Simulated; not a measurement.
The same path of H3P + H4Sn (9 atoms, charge 0, multiplicity 1) was run twice with different band settings. Lost on the way: Sn1–H2, P6–H9. Made: Sn1–P6, H2–H9.

The calculation used RKS BHLYP-D4/def2-SVP.

Relaxed end points:

```xyz
9
Properties=species:S:1:pos:R:3
Sn 0.496 -0.091 -0.204
H 0.811 -0.222 1.466
H 1.951 0.200 -1.043
H -0.587 1.196 -0.471
H -0.198 -1.543 -0.765
P -3.373 0.235 1.538
H -2.901 -0.649 0.538
H -3.792 -0.809 2.401
H -2.108 0.372 2.159
```

```xyz
9
Properties=species:S:1:pos:R:3
Sn -0.593 -0.155 -0.630
H 0.188 0.228 3.338
H 0.868 0.033 0.229
H -0.719 1.071 -1.810
H -0.606 -1.681 -1.395
P -2.512 0.115 0.988
H -3.491 -0.309 0.054
H -2.348 -1.174 1.554
H -0.487 0.560 3.291
```

Common settings: spring 5.0 eV/Å²; optimiser quadratic models (default); start path through a guess of the saddle point; force threshold 0.05 eV/Å; iteration limit 60; end points relaxed.

| run | movable images | climbing image |
| --- | --- | --- |
| 1 | 7 | yes |
| 2 | 2 | no |

Task: What does each run give, and how far can it be trusted?

Result: Run 1: converged after 32 iterations, highest image 3.059 eV above the first end. Neighbouring images differ by up to 3.0 eV, so the band resolves the path poorly. A vibrational analysis at the climbing image gives one clearly imaginary mode, 1787i cm⁻¹: a first-order saddle point.
Run 2: converged after 28 iterations, highest image 0.130 eV above the first end. No image climbed, so the highest image needn't sit at the top of the path. A band with more images between the same ends climbed to 3.06 eV, so this one has probably stepped over the top. So few images can step over the top or miss a turn of the path.
The orbitals stay closed-shell, which can raise the energy where a bond breaks towards radicals; this wasn't checked here.

Wall time of the runs: BHLYP-D4/def2-SVP relaxation (2 runs, 9 atoms), 17 to 22 s each; BHLYP-D4/def2-SVP vibrational analysis, 71 s; BHLYP-D4/def2-SVP path search (2 runs, 9 atoms), 92 s to 6.2 min each. They ran on one thread of Intel Xeon 6975P-C (Granite Rapids). Launch command: `dft run input.yaml --threads 1 --pin off --max-ram 2048MiB --backend cpu --events-out ev --progress --plain --runs-dir out`. Each time covers all that its run computed. The hosts were shared, so the times are rough. The program was a development build.
